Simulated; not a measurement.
`[CH3][K]` + H₂S → `[SH][K]` + CH₄ at 298.15 K and 1 bar (ligand exchange at a K–C bond).

Isolated molecules relaxed with PBE0-D4/def2-TZVP; ΔE leaves out vibrations. CCSD(T)/CBS is the MP2 limit (def2-TZVPP, def2-QZVPP) plus CCSD(T) − MP2 in def2-TZVPP, frozen cores. This one scheme is used for every species. For K outer-core shells are correlated without core-valence functions, which leaves a few kJ/mol of doubt a bond. Scalar relativity is left out up to krypton.

```csv
species,CCSD(T)/CBS energy (Eh),H − E (kJ/mol),S (J/(mol·K))
`[CH3][K]`,-639.25569,96.6,256.0
H₂S,-398.97279,49.9,205.7
`[SH][K]`,-997.85519,31.7,267.7
CH₄,-40.46206,127.4,186.2
```

H − E and S are ideal-gas, rigid-rotor, harmonic terms from PBE0-D4/def2-TZVP. 1 Eh = 2625.50 kJ/mol, R = 8.31446 J/(mol·K).

Q: By hand: ΔE, ΔH, ΔS and ΔG.

A: ΔE = (-997.85519) + (-40.46206) − (-639.25569) − (-398.97279) = -0.08877 Eh = -233.1 kJ/mol. Δ(H − E) = 31.7 + 127.4 − 96.6 − 49.9 = 12.6, so ΔH = -220.5 kJ/mol. ΔS = 267.7 + 186.2 − 256.0 − 205.7 = -7.8 J/(mol·K). ΔG = -220.5 − 298.15 × (-7.8)/1000 = -218.2 kJ/mol.

Q: By hand: the equilibrium constant, and the temperature at which ΔG would vanish if ΔH and ΔS stayed fixed.

A: log₁₀ K = −ΔG/(RT ln 10) = 38.2. ΔG = 0 at ΔH/ΔS = 28269 K, far beyond where these terms or the molecules hold.

The number of gas molecules stays the same, so ΔS is small and ΔH decides. A doubt of 5 kJ/mol in ΔE shifts log₁₀ K by 0.9 here. These are equilibria of isolated gas molecules and say nothing of rates. Largest T1 diagnostic: 0.017 (customary marks: 0.02 for closed shells, 0.045 for open ones).

Wall times of runs on species here (3 to 5 atoms): PBE0-D4/def2-TZVPP single point (4 runs), 0.25 to 1.7 s each; CCSD(T)/def2-TZVPP single point (4 runs), 0.3 to 2.3 s each; PBE0-D4/def2-TZVP relaxation (4 runs), 0.6 to 7.5 s each; PBE0-D4/def2-TZVP vibrational analysis (4 runs), 1.7 to 14 s each; CCSD(T)/def2-QZVPP single point (4 runs), 4.8 to 23 s each. They ran on 2 threads of AMD EPYC 7R13 (where recorded). Some hosts were shared, and the program was a development build.
